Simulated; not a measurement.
The numbers below are computed, except where a source is named.
All-electron atom: Tl II in [Hg] (the NIST ground configuration).

Level of theory: scalar-relativistic Kohn-Sham, PBE, spin-polarised, spherical densities, point nucleus (a radial shooting solver on a logarithmic mesh with Libxc functionals).

Energy parts (eV):
| part | energy |
|---|---|
| total | -550915.08 |
| kinetic | 620745.75 |
| electron-nucleus | -1373596.54 |
| Hartree | 212225.51 |
| exchange-correlation | -10289.80 |

Orbitals (lengths in bohr, moments of r in powers of bohr; r(max) is where P^2 peaks):
\begin{tabular}{lrrrrr}
orbital & occ. & eigenvalue (eV) & r(max) & <r> & <1/r> \\ \hline
1s & 2 & -85646.08 & 0.01003 & 0.01631 & 99.54 \\
2s & 2 & -15254.86 & 0.05812 & 0.06873 & 23.36 \\
2p & 6 & -13118.76 & 0.04833 & 0.06235 & 20.59 \\
3s & 2 & -3646.756 & 0.1639 & 0.1775 & 8.656 \\
3p & 6 & -3032.106 & 0.1638 & 0.1793 & 7.850 \\
3d & 10 & -2396.123 & 0.1334 & 0.1624 & 7.374 \\
4s & 2 & -819.5985 & 0.3688 & 0.3916 & 3.721 \\
4p & 6 & -618.1739 & 0.3890 & 0.4176 & 3.349 \\
4d & 10 & -382.3001 & 0.3954 & 0.4398 & 3.008 \\
4f & 14 & -121.3024 & 0.3580 & 0.4677 & 2.605 \\
5s & 2 & -138.2815 & 0.8077 & 0.8771 & 1.551 \\
5p & 6 & -83.3890 & 0.9046 & 1.008 & 1.321 \\
5d & 10 & -22.7551 & 1.115 & 1.383 & 0.9516 \\
6s & 2 & -16.3092 & 2.046 & 2.388 & 0.5327 \\
\end{tabular}

The highest occupied level is 6s at -16.309 eV. The density falls to 0.001 e/bohr^3 at r = 3.95 bohr. For comparison, the ionisation energy in NIST's Atomic Spectra Database is 20.428 eV (measured). In exact Kohn-Sham theory the highest level is minus the ionisation energy, but local and semilocal functionals leave it too shallow, through self-interaction and a potential that decays too fast; potentials with the right tail come closer. Summed over all electrons, <r^2> = 52.03 bohr^2, which gives a Langevin (diamagnetic) susceptibility term of -41.2 x 10^-6 cm^3/mol.

Beside tabulated values, note that scalar-relativistic runs lack spin-orbit coupling.

Time and hardware: the run behind this took 3.9 s of wall time on one thread (processor not recorded).
